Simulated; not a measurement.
Results of a calculation; reference values are marked as such.
Bh11+, configuration [Rn] 5f10. Code: a radial shooting solver on a logarithmic mesh with Libxc functionals. Model: Dirac Kohn-Sham, exchange-only PBE, spin-unpolarised, spherical densities, finite nucleus; open shells fill j = l - 1/2 first; Fermi nuclear charge, rms radius 5.97 fm (estimated from 0.836 A^(1/3) + 0.57 fm).

Spin-orbit splittings of the eigenvalues, e(l+1/2) - e(l-1/2), with zeta = 2 splitting/(2l+1) and mean radii in bohr:

| shell | occ. | splitting (eV) | zeta (eV) | <r> j=l-1/2 | <r> j=l+1/2 |
|---|---|---|---|---|---|
| 2p | 6 | 8390 | 5593 | 0.03454 | 0.04705 |
| 3p | 6 | 2007 | 1338 | 0.1074 | 0.1297 |
| 3d | 10 | 362.3 | 144.9 | 0.1108 | 0.1171 |
| 4p | 6 | 561.6 | 374.4 | 0.2445 | 0.2858 |
| 4d | 10 | 95.01 | 38.00 | 0.2779 | 0.2892 |
| 4f | 14 | ? | ? | 0.2692 | 0.2745 |
| 5p | 6 | 156.5 | 104.3 | 0.5057 | 0.5869 |
| 5d | 10 | 23.20 | 9.280 | 0.6246 | 0.6492 |
| 5f | 10 | 4.784 | 1.367 | 0.7570 | 0.7715 |
| 6p | 6 | 37.05 | 24.70 | 1.052 | 1.216 |

Estimate the 4f splitting.

Answer. 27.43 eV (zeta = 7.836 eV).

Run time: the run behind this took 0.16 s of wall time on one thread (processor not recorded).
